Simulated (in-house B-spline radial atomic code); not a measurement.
# Binding energies in U⁵⁺

NIST's tabulated ground configuration is [Rn] 5f1; each binding energy is the energy of the ion with one electron taken from that subshell, relaxed, less that of the parent. Computed with a B-spline radial code for spherical atoms: Dirac-Hartree-Fock, average of configuration, Fermi nucleus of rms radius 5.8571 fm. Energies include first-order Breit, QED and recoil terms.

```csv
subshell,X-ray name,binding energy (eV),-ε (eV),relaxation (eV)
1s,K,115658,116495.8,102.3
2s,L1,21830.5,21992.6,60.2
2p1/2,L2,21014.9,21182.6,66.1
2p3/2,L3,17233.3,17351.3,60.0
3s,M1,5624.5,5679.1,33.0
3p1/2,M2,5256.2,5311.6,34.6
3d3/2,M4,3797.1,3839.9,35.0
3d5/2,M5,3621.1,3660.4,33.9
4s,N1,1515.8,1535.1,14.1
4p1/2,N2,1349.3,1368.4,14.3
4p3/2,N3,1118.1,1132.9,12.5
4d3/2,N4,852,865.9,12.8
4d5/2,N5,809.5,822.3,12.3
5s,O1,393.3,399.1,4.7
5p1/2,O2,326.3,331.7,4.5
5p3/2,O3,271.9,276.0,3.8
5d3/2,O4,169.9,173.1,3.2
5d5/2,O5,161.6,164.6,3.0
6s,P1,108.3,109.3,0.7
6p1/2,P2,85.25,86.10,0.68
6p3/2,P3,74.13,74.66,0.49
5f,-,60.73,61.98,1.42
```

Relaxation = -ε minus the binding energy without Breit, QED and recoil terms.

Emission lines follow as differences of binding energies, with λ = 12398.42 eV·Å / E:

```json
{"line": "K-L3", "holes": "1s → 2p3/2", "energy (eV)": "98424.2", "wavelength (Å)": "0.12597"}
{"line": "K-L2", "holes": "1s → 2p1/2", "energy (eV)": "94642.6", "wavelength (Å)": "0.131"}
{"line": "L3-M5", "holes": "2p3/2 → 3d5/2", "energy (eV)": "13612.2", "wavelength (Å)": "0.91083"}
{"line": "L2-M4", "holes": "2p1/2 → 3d3/2", "energy (eV)": "17217.8", "wavelength (Å)": "0.72009"}
{"line": "L3-M1", "holes": "2p3/2 → 3s", "energy (eV)": "11608.8", "wavelength (Å)": "1.068"}
{"line": "L2-N4", "holes": "2p1/2 → 4d3/2", "energy (eV)": "20162.9", "wavelength (Å)": "0.61491"}
```

Q: What screening constant σ does Moseley's law, E = (3/4)·13.6057 eV·(Z - σ)², need for K-L3?

A: σ = -6.21.

Moseley's non-relativistic formula needs a falling, then negative, screening constant for heavy elements, because relativity binds the 1s electron more strongly than the formula allows.

Q: What does it cost to remove both a 3s and a 4p1/2 electron?

A: 7029 eV, which is 55.2 eV more than the two single binding energies together.

Q: What does it cost to remove both a 1s and a 3d5/2 electron?

A: 119420 eV, which is 137.6 eV more than the two single binding energies together.

Q: What does it cost to remove both a 5d5/2 and a 6p1/2 electron?

A: 262.96 eV, which is 16.1 eV more than the two single binding energies together.

Time and hardware: 39 timed runs behind this took 1.1 to 1.7 s of wall time each (median 1.3 s), on one thread (processor not recorded).
